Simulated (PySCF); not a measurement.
**Question.** Give a PBE0-D3(BJ)/def2-SVP geometry of `C(C)#CC1=C(F)C1`.

**Answer.** 
```
atom  x, y, z in Å
C1     2.7511    0.6602   -0.5484
C2     1.3600    0.4075   -0.2252
C3     0.1919    0.2020    0.0464
C4    -1.1420   -0.0633    0.3430
C5    -2.3515    0.2121    0.7246
F6    -3.2052    1.1067    1.1393
C7    -2.2096   -1.1980    0.3772
H8     3.2060    1.3550    0.1753
H9     3.3366   -0.2723   -0.5371
H10    2.8497    1.1079   -1.5503
H11   -2.6046   -1.5808   -0.5783
H12   -2.1426   -1.9642    1.1671
```

Orientation and origin are arbitrary. Atoms count from 1 in this order. The 7 heavy atoms lie in one plane (0.003 Å rms). The 3-membered ring C4–C5–C7 has internal angles of 50.8° to 68.6°. The 6 C–C bonds span 1.217 Å (C2≡C3, drawn triple) to 1.558 Å (C4–C7, drawn single), a spread of 0.341 Å.

Bonds between heavy atoms (Å): C1–C2 1.450, C2≡C3 1.217, C3–C4 1.392, C4=C5 1.298, C5–F6 1.304, C5–C7 1.459, C4–C7 1.558.

Method: PBE0-D3(BJ)/def2-SVP geometry optimisation, gas phase in PySCF 2.14.0.

No frequency check.

The PBE0-D3(BJ)/def2-SVP geometry optimisation behind this (12 atoms in its input) took 69 s on one thread of Arm Neoverse V1, with a peak memory of 0.49 GiB. The host was shared, so the time is rough.
